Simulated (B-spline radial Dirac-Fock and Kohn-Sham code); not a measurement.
# Relativistic shifts of the levels of Lr⁴⁶⁺

System: Lr⁴⁶⁺, [Kr] 4d10 4f11.

Both columns are ΔSCF binding energies of the configuration average from an atomic code on a B-spline grid: non-relativistic Hartree-Fock with a point nucleus, and Dirac-Fock with a finite nucleus and the Coulomb interaction alone, averaged over the two j levels with weights 2j+1.

```tsv
shell	Hartree-Fock (eV)	Dirac-Fock (eV)	shift (eV)	shift (%)
1s	129575.6	156010.8	+26435.23	+20.40
2s	24677.3	32179.1	+7501.84	+30.40
2p	23996.1	26643.1	+2647.09	+11.03
3s	7837.8	9845.5	+2007.63	+25.61
3p	7500.2	8301.6	+801.35	+10.68
3d	6879.3	6885.8	+6.57	+0.10
4s	3325.8	3953.0	+627.18	+18.86
4p	3161.9	3421.3	+259.45	+8.21
4d	2859.5	2881.5	+22.01	+0.77
4f	2453.9	2420.6	-33.37	-1.36
```

Relativity binds 1s, 2s, 2p, 3s, 3p, 3d, 4s, 4p, 4d more strongly, among those listed most of all 2s in relative terms, and 4f more weakly, because the contracted s and p shells screen the nucleus better.

Values without a named source are computed, but for edge energies of neutral atoms, which are taken from tables.
